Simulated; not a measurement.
Reactions of BrCl3Ge (`[Cl][Ge]([Cl])([Cl])[Br]`).

Computed with an electronic-structure code on PBE0-D4/def2-TZVP structures; ΔE is electronic, products minus reactants. CBS: MP2 limit from def2 TZ/QZ plus the TZ coupled-cluster correction, frozen cores. This one scheme is used for every species. DFT in def2-TZVPP. Elements past krypton have def2 core potentials. For Br, Ge, I, In, Na, Se outer-core shells are correlated without core-valence functions, which leaves a few kJ/mol of doubt a bond. Scalar relativity is left out up to krypton. Each species was taken in one conformer, which may not be the lowest.

```
                                                                                             reaction  B2PLYP (kJ/mol)  CCSD(T)/CBS(def2) (kJ/mol)
                                  `[Cl][Ge]([Cl])([Cl])[Br]` + H₂S → `[SH][Ge]([Cl])([Cl])[Cl]` + HBr               25                          23
                                        `[Cl][Ge]([Cl])([Cl])[Br]` + H₂ → `[Cl][GeH]([Cl])[Br]` + HCl               41                          42
                                    `[Cl][Ge]([Cl])([Cl])[Br]` + HI → `[Cl][Ge]([Cl])([Cl])[I]` + HBr               -2                          -6
                                  `[Cl][Ge]([Cl])([Cl])[Br]` + H₂O → `[OH][Ge]([Cl])([Cl])[Cl]` + HBr               32                          38
                                                    `[Cl][Ge]([Cl])([Cl])[Br]` → Cl₂ + `[Cl][Ge][Br]`              335                         344
                                        `[Cl][Ge]([Cl])([Cl])[Br]` + H₂ → `[Cl][GeH]([Cl])[Cl]` + HBr               47                          50
                                `[Cl][Ge]([Cl])([Cl])[Br]` + H₂Se → `[Cl][Ge]([Cl])([Cl])[SeH]` + HBr               13                          10
`[Cl][Ge]([Cl])([Cl])[Br]` + `[OH][In]([SH])[SH]` → `[SH][Ge]([Cl])([Cl])[Cl]` + `[OH][In]([SH])[Br]`              -22                         -23
              `[Cl][Ge]([Cl])([Cl])[Br]` + `CCO[SiH](C)F` → `[Cl][GeH]([Cl])[Br]` + `CCO[Si](C)(F)Cl`              -52                         -56
                    `[Cl][Ge]([Cl])([Cl])[Br]` + `[Na][Cl]` → `[Cl][Ge]([Cl])([Cl])[Cl]` + `[Na][Br]`              -16                         -12
```

Largest T1 diagnostic: 0.015, for `[OH][In]([SH])[SH]`.

Wall-clock times of runs on species here (2 to 15 atoms): PBE0-D4/def2-TZVPP single point (23 runs), 0.05 to 7 s each on 2 to 4 threads, plus one NVIDIA H100 GPU for 2 of the runs; CCSD(T)/def2-TZVPP single point (23 runs), 0.1 s to 3.9 min each on 2 to 4 threads, plus one NVIDIA H100 GPU for 3 of the runs; PBE0-D4/def2-TZVP relaxation (23 runs), 0.15 to 98 s each on 2 to 4 threads, plus one NVIDIA H100 GPU for 3 of the runs; PBE0-D4/def2-TZVP vibrational analysis (20 runs), 0.15 s to 2.7 min each on 2 to 4 threads. They ran on various AMD EPYC, Arm Neoverse and Intel Xeon processors (where recorded). Some hosts and some GPUs were shared, so the times are rough. The program was a development build.
